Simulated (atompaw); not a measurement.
# How hard is this Cs PAW (atompaw) potential?

```json
{
  "Element": "Cs (Z = 55)",
  "Generator": "atompaw 4.2.0.5",
  "Type": "PAW",
  "Functional": "LDA (PW92)",
  "Relativity": "scalar-relativistic",
  "Frozen core": "[Kr] 4d10",
  "Valence charge": "9",
  "Reference configuration": "5s2 5p6 5d0 6s0 6p0 (charge +1)",
  "Partial waves": "5s (bound): rc 2.05 bohr; 6s (bound, empty): rc 2.95 bohr; 5p (bound): rc 2.60 bohr; 6p (bound, empty): rc 3.00 bohr; 5d (bound, empty): rc 3.00 bohr; 5d channel at 1.1 Ry: rc 3.00 bohr",
  "Local potential": "ultrasoft scheme with l = 3 at 0 Ry, radius 2.35 bohr",
  "Core correction": "smooth core density matched at 2.35 bohr",
  "Augmentation charge": "sinc compensation charge, radius 2.45 bohr; PAW radius 3.00 bohr; waves and projectors: custom polynom2 7 10 vanderbiltortho"
}
```

The pseudo-atom Hamiltonian at the reference potential is diagonalised in spherical Bessel functions j_l(qr) that vanish at 20 bohr, with q² up to the cutoff. All-electron valence levels (Ry): 5s -2.3653, 6s -0.4150, 5p -1.3839, 6p -0.2456, 5d -0.3285.

**Question.** How do the lowest levels (Ry) of each channel move with the cutoff, and are there ghosts?

**Answer.**

```
cutoff (Ry)     s #1     s #2     s #3     s #4     p #1     p #2     d #1     d #2     f #1    f #2  Σ f·Δε (mRy)
          8  -2.3639  -0.4144  -0.1323  -0.0037  -1.3515  -0.2438  -0.3216  -0.0911  -0.0493  0.0435         197.3
         12  -2.3649  -0.4147  -0.1326  -0.0056  -1.3775  -0.2452  -0.3275  -0.0920  -0.0498  0.0407          39.0
         18  -2.3652  -0.8275  -0.4148  -0.1319  -1.3805  -0.2454  -0.3279  -0.0921  -0.0503  0.0372          20.3
         25  -2.3653  -1.1529  -0.4149  -0.1322  -1.3830  -0.2455  -0.3283  -0.0921  -0.0506  0.0354           5.5
         35  -2.3653  -1.2980  -0.4150  -0.1323  -1.3834  -0.2455  -0.3285  -0.0922  -0.0506  0.0350           2.8
         45  -2.3653  -1.3176  -0.4150  -0.1323  -1.3837  -0.2456  -0.3285  -0.0922  -0.0506  0.0350           1.3
         55  -2.3653  -1.3188  -0.4150  -0.1323  -1.3838  -0.2456  -0.3285  -0.0922  -0.0506  0.0350           0.7
         70  -2.3653  -1.3191  -0.4150  -0.1323  -1.3838  -0.2456  -0.3285  -0.0922  -0.0506  0.0349           0.4
        400  -2.3653  -1.3192  -0.4150  -0.1323  -1.3839  -0.2456  -0.3285  -0.0922  -0.0506  0.0349           0.0
```

Result: ghost state, extra bound levels that the all-electron valence spectrum of the same l lacks: s at -17.9 eV (a true bound ghost makes a file unfit for plane-wave use); 10 mRy is reached at 25 Ry and 1 mRy at 55 Ry.

The atompaw run behind this took 4 s on one thread (processor not recorded).
